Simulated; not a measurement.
Starting geometry of a relaxation: C2H6Ge2 (intended: SMILES [GeH3][GeH]1[CH]=[CH]1), every atom displaced at random, sigma 0.10 A.

```xyz
10

Ge     1.8040    -0.1248    -0.3367
Ge    -0.4067     0.6770    -0.1605
C     -1.7880    -0.1108    -0.8653
C     -1.4945    -0.2134     0.7265
H      1.7120    -1.2665    -1.0062
H      2.2435    -0.8741     1.3359
H      2.8441     0.9572    -0.6229
H     -0.6189     2.2124     0.8630
H     -2.2703    -0.4441    -1.5742
H     -2.0252    -0.8129     1.6405
```
Charge 0, spin multiplicity 1.

Method: PBE0/def2-TZVP, restricted.

After 22 energy evaluations the energy has fallen by 578.8 kJ/mol and the intended bonds are there. Against the start: Newly counted as bonds: Ge1–H6 (1.88 → 1.54 Å), Ge2–H8 (1.86 → 1.54 Å). The end point (Cs): minimum.

Final geometry:
Bond lengths (Å): Ge1–Ge2 2.412, Ge1–H5 1.536, Ge1–H6 1.538, Ge1–H7 1.538, Ge2–C3 1.923, Ge2–C4 1.923, Ge2–H8 1.538, C3–C4 1.316, C3–H9 1.084, C4–H10 1.084; angles (°): Ge2–Ge1–H5 108.5, Ge2–Ge1–H6 110.8, Ge2–Ge1–H7 110.8, H5–Ge1–H6 109.3, H5–Ge1–H7 109.3, H6–Ge1–H7 108.2, Ge1–Ge2–C3 120.3, Ge1–Ge2–C4 120.3, Ge1–Ge2–H8 118.2, C3–Ge2–C4 40.0, C3–Ge2–H8 117.4, C4–Ge2–H8 117.4, Ge2–C3–C4 70.0, Ge2–C3–H9 152.0, C4–C3–H9 138.0, Ge2–C4–C3 70.0, Ge2–C4–H10 152.1, C3–C4–H10 137.9.

Another start of this set ends 48.5 kJ/mol lower at this level (bonds 1 C–C, 1 C–Ge, 3 C–H, 1 Ge–Ge, 4 Ge–H; C1). Bonds are judged by distance (1.2 times the sum of covalent radii, 1.32 for bridging hydrogen, 1.5 where pieces are held stiffly; atoms across a flat four-ring of two O, N, S or halogen bridges, and doubly bridged s-block atoms, are not joined).
